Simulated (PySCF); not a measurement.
## Ionisation energy of Cm⁵⁰⁺ by level of theory

Cm⁵⁰⁺ [Kr] 4d10 (1S) → Cm⁵¹⁺ [Kr] 4d9 (2D), as a difference of total energies. Computed with PySCF 2.14 in an uncontracted even-tempered set (18 s from 6.6 bohr⁻², ratio 2.5; 14 p from 8.6 bohr⁻², ratio 2.5; 9 d from 8.6 bohr⁻², ratio 2.5; 4 f from 42 bohr⁻², ratio 2.7; 3 g from 64 bohr⁻², ratio 2.7), with scalar relativity by spin-free X2C-1e. Correlated levels: outer shells: [Ar] 3d10 frozen; virtual orbitals above 40 to 60 times the deepest correlated orbital energy dropped. The calculations carry no spin-orbit coupling.

```json
{"method": "UHF", "ionisation energy (eV)": "3005.3"}
{"method": "LDA", "ionisation energy (eV)": "3005.0"}
{"method": "PBE", "ionisation energy (eV)": "3005.0"}
{"method": "PBE0", "ionisation energy (eV)": "3005.6"}
{"method": "r2SCAN", "ionisation energy (eV)": "3006.3"}
{"method": "MP2 (outer shells)", "ionisation energy (eV)": "3005.8"}
{"method": "SCS-MP2 (outer shells)", "ionisation energy (eV)": "3005.7"}
```

A first-order spin-orbit estimate (lowest level to lowest level, LS coupling) adds -26.788 eV.

Breit and QED terms and the two-electron picture change are absent.

For comparison: 2976 ± 4 eV (theoretical estimate listed by NIST; NIST Atomic Spectra Database, ionization energies).
